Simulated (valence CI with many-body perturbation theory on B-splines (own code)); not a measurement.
Ra XLVII: E2, M1 decay

Calculated by configuration interaction combined with many-body perturbation theory (CI+MBPT): six valence electrons over a frozen Dirac-Fock core [Kr], radial functions for each j: 7 s, 7 p, 8 d, 6 f, 4 g, 1 h, with the one-electron correlation potential Σ1 (screened to all orders), the two-electron term Σ2, the three-electron term Σ3, Breit, model QED; selected single and double excitations, second order for the rest, scaled by the run's own slope (own B-spline code, finite nucleus).

No measured spectrum was set against this ion. As an estimate, large intervals hold to a few tenths of a per cent, small ones and those within an open d or f shell to about a per cent. Among the levels kept, up to 690 cm⁻¹ of a level comes from second order outside the variational space, and about a tenth of that is noise between levels of different J, which matters for small intervals. The list stops below the first excitations out of the core. Only levels of the ground parity were solved; by the run's estimate the other parity begins above the list, which can be wrong where configurations are misplaced.

Lines 51 to 100 of 108 in falling wavelength, among levels below 1376700 cm⁻¹, chosen from the decays that carry over 1 % of a level's rate. Wavelengths and rates use the calculated energies. Electric multipoles are in the length gauge with retardation, E1 and E2 with the static RPA response of the core. M1 uses the relativistic operator with retardation. S is in atomic units (e²a₀⁴ for E2 and M2, e²a₀⁶ for E3), for M1 in squared Bohr magnetons. Weak lines are less certain than strong ones. Lines between different terms over intervals too small for the method are left out, as are lines whose strength nearly cancels. The highest levels of a list are the least certain.

Levels are named by their leading jj configuration (3d3/2^4 stands for four electrons in 3d with j = 3/2), which in mixed levels can hold well under half, so a name can repeat and another be missing. Letters in brackets count levels of one name in rising energy.

| λ vac (Å) | Upper | Lower | Type | A (s⁻¹) | S (a.u.) |
| --- | --- | --- | --- | --- | --- |
| 274.2 | (4d3/2 4d5/2^5) J=4 | (4d3/2^2 4d5/2^4) J=3 [b] | M1 | 3.30e+05 | 2.27e+00 |
| 273.6 | (4d3/2^2 4d5/2^4) J=2 [c] | (4d3/2^3 4d5/2^3) J=1 [b] | M1 | 2.29e+05 | 8.68e-01 |
| 272.0 | (4d3/2^3 4d5/2^3) J=5 | (4d3/2^4 4d5/2^2) J=4 | M1 | 1.82e+05 | 1.49e+00 |
| 271.6 | (4d3/2^2 4d5/2^4) J=4 [b] | (4d3/2^3 4d5/2^3) J=3 [b] | M1 | 1.27e+05 | 8.49e-01 |
| 270.1 | (4d3/2^3 4d5/2^3) J=3 [b] | (4d3/2^4 4d5/2^2) J=2 | M1 | 7.99e+04 | 4.09e-01 |
| 270.0 | (4d3/2 4d5/2^5) J=1 | (4d3/2^2 4d5/2^4) J=0 [a] | M1 | 6.34e+05 | 1.39e+00 |
| 269.9 | (4d3/2^3 4d5/2^3) J=6 | (4d3/2^4 4d5/2^2) J=4 | E2 | 6.04e+01 | 1.00e-03 |
| 269.5 | (4d3/2^2 4d5/2^4) J=2 [b] | (4d3/2^3 4d5/2^3) J=3 [b] | M1 | 2.37e+05 | 8.59e-01 |
| 269.2 | (4d3/2^2 4d5/2^4) J=6 | (4d3/2^3 4d5/2^3) J=6 | M1 | 3.67e+05 | 3.45e+00 |
| 267.6 | (4d3/2^2 4d5/2^4) J=4 [a] | (4d3/2^3 4d5/2^3) J=4 [a] | M1 | 1.22e+06 | 7.79e+00 |
| 267.2 | (4d3/2^2 4d5/2^4) J=6 | (4d3/2^3 4d5/2^3) J=5 | M1 | 1.58e+05 | 1.45e+00 |
| 267.0 | (4d3/2 4d5/2^5) J=3 | (4d3/2^2 4d5/2^4) J=4 [b] | M1 | 2.34e+05 | 1.16e+00 |
| 266.6 | (4d3/2^2 4d5/2^4) J=4 [c] | (4d3/2^3 4d5/2^3) J=3 [c] | M1 | 3.64e+05 | 2.30e+00 |
| 264.6 | (4d3/2^2 4d5/2^4) J=2 [b] | (4d3/2^3 4d5/2^3) J=2 [a] | M1 | 4.18e+05 | 1.43e+00 |
| 263.2 | (4d3/2 4d5/2^5) J=2 | (4d3/2^2 4d5/2^4) J=1 | M1 | 5.57e+05 | 1.88e+00 |
| 263.1 | (4d3/2^2 4d5/2^4) J=4 [c] | (4d3/2^3 4d5/2^3) J=4 [b] | M1 | 2.74e+05 | 1.67e+00 |
| 262.1 | (4d3/2 4d5/2^5) J=1 | (4d3/2^2 4d5/2^4) J=2 [a] | M1 | 2.45e+06 | 4.90e+00 |
| 261.3 | (4d3/2^2 4d5/2^4) J=3 [a] | (4d3/2^3 4d5/2^3) J=4 [a] | M1 | 5.01e+05 | 2.32e+00 |
| 257.9 | (4d3/2^2 4d5/2^4) J=3 [a] | (4d3/2^3 4d5/2^3) J=3 [a] | M1 | 5.98e+05 | 2.66e+00 |
| 257.5 | (4d3/2 4d5/2^5) J=4 | (4d3/2^2 4d5/2^4) J=5 | M1 | 6.54e+05 | 3.73e+00 |
| 255.0 | (4d3/2^2 4d5/2^4) J=5 | (4d3/2^3 4d5/2^3) J=4 [a] | M1 | 5.05e+04 | 3.41e-01 |
| 254.9 | (4d3/2 4d5/2^5) J=3 | (4d3/2^2 4d5/2^4) J=3 [b] | M1 | 2.10e+05 | 9.00e-01 |
| 250.3 | (4d3/2^3 4d5/2^3) J=3 [b] | (4d3/2^4 4d5/2^2) J=4 | M1 | 2.58e+05 | 1.05e+00 |
| 250.0 | (4d3/2^2 4d5/2^4) J=4 [b] | (4d3/2^3 4d5/2^3) J=5 | M1 | 5.07e+05 | 2.64e+00 |
| 249.7 | (4d3/2^3 4d5/2^3) J=0 | (4d3/2^4 4d5/2^2) J=2 | E2 | 3.44e+03 | 2.98e-03 |
| 246.4 | (4d3/2^2 4d5/2^4) J=1 | (4d3/2^3 4d5/2^3) J=1 [a] | M1 | 4.50e+05 | 7.48e-01 |
| 245.8 | (4d3/2 4d5/2^5) J=4 | (4d3/2^2 4d5/2^4) J=4 [a] | M1 | 1.10e+06 | 5.43e+00 |
| 240.5 | (4d3/2^2 4d5/2^4) J=3 [b] | (4d3/2^3 4d5/2^3) J=4 [a] | M1 | 8.55e+04 | 3.08e-01 |
| 239.7 | (4d3/2^2 4d5/2^4) J=2 [c] | (4d3/2^3 4d5/2^3) J=3 [b] | M1 | 4.96e+04 | 1.27e-01 |
| 239.7 | (4d3/2 4d5/2^5) J=2 | (4d3/2^2 4d5/2^4) J=3 [a] | M1 | 7.34e+05 | 1.87e+00 |
| 237.1 | (4d3/2^3 4d5/2^3) J=1 [b] | (4d3/2^4 4d5/2^2) J=2 | M1 | 3.23e+04 | 4.79e-02 |
| 236.7 | (4d3/2^2 4d5/2^4) J=2 [b] | (4d3/2^3 4d5/2^3) J=1 [a] | M1 | 1.51e+04 | 3.72e-02 |
| 235.8 | (4d3/2^2 4d5/2^4) J=2 [c] | (4d3/2^3 4d5/2^3) J=2 [a] | M1 | 5.90e+04 | 1.43e-01 |
| 235.0 | (4d3/2 4d5/2^5) J=3 | (4d3/2^2 4d5/2^4) J=3 [a] | M1 | 7.11e+05 | 2.40e+00 |
| 234.1 | (4d3/2^3 4d5/2^3) J=2 [b] | (4d3/2^4 4d5/2^2) J=2 | M1 | 7.70e+04 | 1.83e-01 |
| 232.2 | (4d3/2^3 4d5/2^3) J=3 [c] | (4d3/2^4 4d5/2^2) J=2 | M1 | 1.17e+05 | 3.81e-01 |
| 230.1 | (4d3/2 4d5/2^5) J=3 | (4d3/2^2 4d5/2^4) J=4 [a] | M1 | 1.55e+05 | 4.89e-01 |
| 229.6 | (4d3/2^2 4d5/2^4) J=4 [c] | (4d3/2^3 4d5/2^3) J=3 [b] | M1 | 1.11e+04 | 4.47e-02 |
| 227.9 | (4d3/2^2 4d5/2^4) J=4 [b] | (4d3/2^3 4d5/2^3) J=3 [a] | M1 | 6.31e+04 | 2.49e-01 |
| 227.9 | (4d3/2^2 4d5/2^4) J=2 [d] | (4d3/2^3 4d5/2^3) J=3 [c] | M1 | 2.01e+05 | 4.41e-01 |
| 226.4 | (4d3/2^2 4d5/2^4) J=2 [b] | (4d3/2^3 4d5/2^3) J=3 [a] | M1 | 1.24e+05 | 2.67e-01 |
| 226.1 | (4d3/2^2 4d5/2^4) J=2 [d] | (4d3/2^3 4d5/2^3) J=2 [b] | M1 | 4.11e+04 | 8.81e-02 |
| 223.4 | (4d3/2^2 4d5/2^4) J=2 [d] | (4d3/2^3 4d5/2^3) J=1 [b] | M1 | 2.29e+05 | 4.72e-01 |
| 221.1 | (4d3/2 4d5/2^5) J=2 | (4d3/2^2 4d5/2^4) J=2 [a] | M1 | 2.64e+05 | 5.29e-01 |
| 219.7 | (4d3/2^3 4d5/2^3) J=4 [b] | (4d3/2^4 4d5/2^2) J=4 | M1 | 1.40e+04 | 4.96e-02 |
| 219.7 | (4d3/2^3 4d5/2^3) J=4 [b] | (4d3/2^4 4d5/2^2) J=4 | E2 | 8.36e+02 | 3.44e-03 |
| 219.0 | (4d3/2^3 4d5/2^3) J=2 [b] | (4d3/2^4 4d5/2^2) J=4 | E2 | 1.59e+03 | 3.57e-03 |
| 217.3 | (4d3/2^3 4d5/2^3) J=3 [c] | (4d3/2^4 4d5/2^2) J=4 | M1 | 1.04e+05 | 2.77e-01 |
| 217.0 | (4d3/2 4d5/2^5) J=3 | (4d3/2^2 4d5/2^4) J=2 [a] | M1 | 5.13e+04 | 1.36e-01 |
| 205.0 | (4d3/2^2 4d5/2^4) J=2 [c] | (4d3/2^3 4d5/2^3) J=3 [a] | M1 | 1.12e+05 | 1.79e-01 |

Timing: the run behind this took 20 min on one thread of Intel Xeon at 2.3 GHz. The host was shared with other jobs, which can slow a run.
